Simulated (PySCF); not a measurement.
C₂H₆N₂Si₂, SMILES N1=CN=C[SiH2][SiH2]1. Atoms are numbered in the order given.

```xyz
12

C      0.5873     1.4835    -0.4850
N      1.6297     0.8544    -0.0817
C      1.5990    -0.2996     0.7188
N      0.8080    -1.2991     0.6338
Si    -0.7316    -1.3154    -0.2235
Si    -1.2308     0.9637    -0.1040
H      0.7801     2.2904    -1.2171
H      2.4589    -0.3353     1.4139
H     -0.5716    -1.8196    -1.6233
H     -1.6647    -2.2082     0.5176
H     -2.1259     1.6606    -1.0726
H     -1.5845     1.3464     1.2984
```

Coordinates come from a r2SCAN-D4/def2-SVP optimisation. This is a generated structure with no PubChem entry under its InChIKey; it may be hypothetical.

Level of theory: PBE/def2-TZVP (PySCF).

ESP charges are fitted to the potential on shells at 1.4 to 2.0 van der Waals radii. Atomic charges (e):

```tsv
atom	meta-Löwdin	IAO	Mulliken	ESP fit
C1	-0.15	-0.20	-0.10	0.30
N2	…	-0.24	-0.13	-0.56
C3	0.12	0.12	0.03	0.62
N4	-0.47	-0.54	-0.23	-0.63
Si5	…	0.58	0.20	0.52
Si6	0.23	0.31	0.02	-0.24
H7	…	0.16	0.13	0.07
H8	…	0.15	0.12	0.01
H9	…	-0.10	-0.02	-0.07
H10	…	-0.09	-0.01	-0.08
H11	-0.06	-0.08	-0.01	0.03
H12	-0.05	-0.07	0.00	0.04
```

Task: Complete the blanks. (Estimate from the structure and the level; the computed values follow.)

Result: 
- N2, meta-Löwdin: -0.20
- Si5, meta-Löwdin: 0.46
- H7, meta-Löwdin: 0.13
- H8, meta-Löwdin: 0.12
- H9, meta-Löwdin: -0.07
- H10, meta-Löwdin: -0.07

Computed Mayer and Wiberg (Löwdin basis) orders of the bonds:
```json
[
 {"bond": "C1–N2", "Mayer": "1.87", "Wiberg": "2.22"},
 {"bond": "N2–C3", "Mayer": "1.13", "Wiberg": "1.50"},
 {"bond": "C3–N4", "Mayer": "1.87", "Wiberg": "2.26"},
 {"bond": "N4–Si5", "Mayer": "1.13", "Wiberg": "1.32"},
 {"bond": "C1–Si6", "Mayer": "0.95", "Wiberg": "1.10"},
 {"bond": "Si5–Si6", "Mayer": "0.95", "Wiberg": "1.08"},
 {"bond": "C1–H7", "Mayer": "0.91", "Wiberg": "0.86"},
 {"bond": "C3–H8", "Mayer": "0.94", "Wiberg": "0.85"},
 {"bond": "Si5–H9", "Mayer": "0.91", "Wiberg": "0.92"},
 {"bond": "Si5–H10", "Mayer": "0.92", "Wiberg": "0.92"},
 {"bond": "Si6–H11", "Mayer": "0.93", "Wiberg": "0.93"},
 {"bond": "Si6–H12", "Mayer": "0.92", "Wiberg": "0.91"}
]
```
